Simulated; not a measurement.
The rutherfordium ion Rf+, configuration [Rn] 5f14 6d1 7s2. All-electron calculation, scalar-relativistic Kohn-Sham, LDA (Slater exchange, Perdew-Wang correlation), spin-polarised, spherical densities, finite nucleus; open shells are filled with parallel spins first (spin-orbit coupling, left out, can overturn this in heavy ions); Fermi nuclear charge, rms radius 5.95 fm (estimated from 0.836 A^(1/3) + 0.57 fm). Program: a radial shooting solver on a logarithmic mesh with Libxc functionals.

Unscreened Slater integrals over Kohn-Sham orbitals (cm^-1). They are taken over the spin-up orbitals.

\begin{tabular}{lr}
integral & value \\ \hline
F0(6d,6d) & 82133 \\
F2(6d,6d) & 42513 \\
F4(6d,6d) & 27853 \\
F0(6d,7s) & 71818 \\
G2(6d,7s) & 29321 \\
F0(6d,5f) & 104840 \\
F2(6d,5f) & 28874 \\
F4(6d,5f) & 14182 \\
G1(6d,5f) & 13060 \\
G3(6d,5f) & 10225 \\
G5(6d,5f) & 7818.1 \\
F0(6d,6p) & 98743 \\
F2(6d,6p) & 44341 \\
G1(6d,6p) & 47081 \\
G3(6d,6p) & 29251 \\
F0(7s,7s) & 65982 \\
F0(7s,5f) & 83837 \\
G3(7s,5f) & 4065.8 \\
F0(7s,6p) & 80378 \\
G1(7s,6p) & 9127.4 \\
F0(5f,5f) & 212160 \\
F2(5f,5f) & 105540 \\
F4(5f,5f) & 69201 \\
F6(5f,5f) & 50949 \\
F0(5f,6p) & 157350 \\
F2(5f,6p) & 65694 \\
G2(5f,6p) & 38682 \\
G4(5f,6p) & 29107 \\
F0(6p,6p) & 135860 \\
F2(6p,6p) & 74136 \\
\end{tabular}

Derived for the open shells (J is the average intra-shell exchange parameter used in DFT+U). 6d: Racah B = F2/49 - 5 F4/441 = 551.8 cm^-1, C = 35 F4/441 = 2211 cm^-1, C/B = 4.01, F4/F2 = 0.655, J = (F2 + F4)/14 = 5026 cm^-1.

The run behind this needed 0.77 s of wall time on one thread (processor not recorded).
